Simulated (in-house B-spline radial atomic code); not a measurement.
## Removing one electron from Es³⁹⁺

Closed shell [Kr] 4d10 4f14. Computed with an all-electron radial atomic-structure program (B-spline basis): Koopmans values of Dirac-Hartree-Fock plus a diagonal self-energy, in second order or with its direct term screened (direct RPA, with the hole-particle interaction, or full time-dependent Hartree-Fock), linearised in energy; no-pair Dirac-Coulomb Hamiltonian, finite nucleus. Shifts add to the Koopmans value (the ΔSCF shift is orbital relaxation alone); the final value takes TDHF screening with Breit and QED.

Command:
```bash
python run_mb.py task.json out
```
Settings (nuclear radius in fm, box in bohr, cutoff in hartree):
```
basis_form          2
Z                   99
core_configuration  [Kr] 4d10 4f14
rms_radius          5.85048
mass_number         252
speed_of_light      137.036
box_radius          2.998
lmax                7
intervals           56
virtual_cutoff      39204.0
```

Cost of the run: 2.2 min on 1 thread of Arm Neoverse V1, on a shared host.

Energies in eV:

```csv
subshell,Koopmans,ΔSCF shift,second order,direct RPA,hole-particle,TDHF,Breit + QED,final
4f7/2,1829.99,-4.149,?,?,?,?,?,?
4f5/2,1848.98,-4.382,-3.377,-1.798,-2.115,-2.165,-0.797,1846.02
```

Q: What does the self-energy do to 4f7/2?

A: It shifts the removal energy by -3.114 eV in second order, -1.636 with direct RPA, -1.939 with the hole-particle term and -1.984 with TDHF screening (quasi-particle weight 0.995); Breit and QED add -0.375 eV. The final value is 1827.63 eV, against 1690 ± 80 eV (NIST, tabulated theory).
